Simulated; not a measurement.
All-electron atom: Xe II in [Kr] 4d10 5s2 5p5 (the NIST ground configuration).

Calculated with a radial shooting solver on a logarithmic mesh with Libxc functionals: Dirac Kohn-Sham, PBE, spin-unpolarised, spherical densities, point nucleus; open shells fill j = l - 1/2 first.

Energy parts (hartree):
part                        energy
total                  -7449.82498
kinetic                 7915.17109
electron-nucleus      -18096.47346
Hartree                 2918.37685
exchange-correlation    -186.89946

Orbitals (lengths in bohr, moments of r in powers of bohr; r(max) is where P^2 peaks):
| orbital | occ. | eigenvalue (hartree) | <r^4> | <r^2> | r(max) |
|---|---|---|---|---|---|
| 1s1/2 | 2 | -1262.607 | 2.434e-06 | 0.0009636 | 0.01715 |
| 2s1/2 | 2 | -196.7395 | 0.0004111 | 0.01543 | 0.09710 |
| 2p1/2 | 2 | -184.8522 | 0.0002618 | 0.01139 | 0.07439 |
| 2p3/2 | 4 | -172.9220 | 0.0003164 | 0.01267 | 0.07927 |
| 3s1/2 | 2 | -40.53448 | 0.01748 | 0.1072 | 0.2791 |
| 3p1/2 | 2 | -35.59564 | 0.01659 | 0.1020 | 0.2656 |
| 3p3/2 | 4 | -33.32963 | 0.01919 | 0.1099 | 0.2764 |
| 3d3/2 | 4 | -24.64343 | 0.01543 | 0.09195 | 0.2242 |
| 3d5/2 | 6 | -24.16457 | 0.01615 | 0.09425 | 0.2272 |
| 4s1/2 | 2 | -7.61454 | 0.4941 | 0.5802 | 0.6614 |
| 4p1/2 | 2 | -5.86638 | 0.6084 | 0.6336 | 0.6772 |
| 4p3/2 | 4 | -5.41450 | 0.7046 | 0.6815 | 0.7014 |
| 4d3/2 | 4 | -2.58797 | 1.320 | 0.8835 | 0.7437 |
| 4d5/2 | 6 | -2.51495 | 1.389 | 0.9057 | 0.7520 |
| 5s1/2 | 2 | -1.06515 | 21.32 | 3.761 | 1.615 |
| 5p1/2 | 2 | -0.65796 | 42.03 | 5.153 | 1.823 |
| 5p3/2 | 3 | -0.60731 | 50.07 | 5.619 | 1.899 |

The highest occupied level is 5p3/2 at -16.526 eV. The density falls to 0.001 e/bohr^3 at r = 4.11 bohr. Summed over all electrons, <r^2> = 50.70 bohr^2, which gives a Langevin (diamagnetic) susceptibility term of -40.2 x 10^-6 cm^3/mol.

The run behind this needed 0.17 s of wall time on one thread (processor not recorded).
